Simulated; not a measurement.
Problem. All-electron calculation, scalar-relativistic Kohn-Sham, LB94 model potential, spin-unpolarised, spherical densities, finite nucleus; Fermi nuclear charge, rms radius of each element as measured or else 0.836 A^(1/3) + 0.57 fm. Program: a radial shooting solver on a logarithmic mesh with Libxc functionals. Response by self-consistent Sternheimer equations with the Hartree and adiabatic LDA kernel, the relativistic mass of each level held fixed and spin-orbit coupling left out. For heavy and open-shell atoms this level of theory can miss by tens of per cent. Estimate the static dipole polarisabilities of H (1s1) and Rf2+ ([Rn] 5f14 7s2) and the C6 coefficients of the three pairs.

Solution. alpha = 6.112 and 23.86 bohr^3; C6 = 10.06 (H-H), 43.53 (H-Rf2+), 198.4 (Rf2+-Rf2+) hartree bohr^6.

Of two timed runs behind this, the shorter took 0.07 s of wall time and the longer 1.2 s, on one thread (processor not recorded).
